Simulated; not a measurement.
Results of a calculation; reference values are marked as such.
Mt24+, configuration [Hg] 6p5 (not the ground configuration).

Code: a radial shooting solver on a logarithmic mesh with Libxc functionals. Model: Dirac Kohn-Sham, BLYP, spin-unpolarised, spherical densities, finite nucleus; open shells fill j = l - 1/2 first; Fermi nuclear charge, rms radius 6.02 fm (estimated from 0.836 A^(1/3) + 0.57 fm).

Energy parts (hartree):
part                        energy
total                  -43724.1443
kinetic                 60700.1340
electron-nucleus      -117454.4002
Hartree                 13668.2016
exchange-correlation     -638.0798

Orbitals (lengths in bohr, moments of r in powers of bohr; r(90%) holds 90 % of the orbital's charge):
orbital  occ.  eigenvalue (hartree)      <r^2>  r(90%)
1s1/2       2             -6557.500  0.0001552  0.0196
2s1/2       2             -1333.761   0.002215  0.0684
2p1/2       2             -1298.675   0.001442  0.0579
2p3/2       4             -957.1063   0.002592  0.0751
3s1/2       2             -372.2337    0.01456   0.167
3p1/2       2             -355.1707    0.01275   0.159
3p3/2       4             -273.0631    0.01871   0.190
3d3/2       4             -246.2451    0.01374   0.168
3d5/2       6             -231.7346    0.01526   0.176
4s1/2       2             -121.3109    0.06532   0.344
4p1/2       2             -113.0500    0.06350   0.342
4p3/2       4             -89.74532    0.08750   0.400
4d3/2       4             -76.83851    0.08326   0.397
4d5/2       6             -72.94796    0.09011   0.412
4f5/2       6             -56.07072    0.07732   0.394
4f7/2       8             -54.92817    0.08030   0.401
5s1/2       2             -46.99766     0.2458   0.658
5p1/2       2             -43.30047     0.2539   0.671
5p3/2       4             -36.27141     0.3358   0.770
5d3/2       4             -30.72234     0.3653   0.811
5d5/2       6             -29.61224     0.3900   0.837
6s1/2       2             -22.98268     0.7893    1.16
5f5/2       0             -22.85691     0.4501   0.915
5f7/2       0             -22.57480     0.4624   0.927
6p1/2       2             -21.36205     0.8415    1.20
6p3/2       3             -18.88602      1.060    1.35
7s1/2       0             -13.74759      2.075    1.87

The highest occupied level is 6p3/2 at -513.91 eV. The configuration is held as typed, so some empty levels lie below it. The density falls to 0.001 e/bohr^3 at r = 1.94 bohr. The electron density at the nucleus is 2.677e+07 e/bohr^3. Summed over all electrons, <r^2> = 15.47 bohr^2, which gives a Langevin (diamagnetic) susceptibility term of -12.2 x 10^-6 cm^3/mol.

Run time: the calculation behind this took 0.24 s of wall time on one thread (processor not recorded).
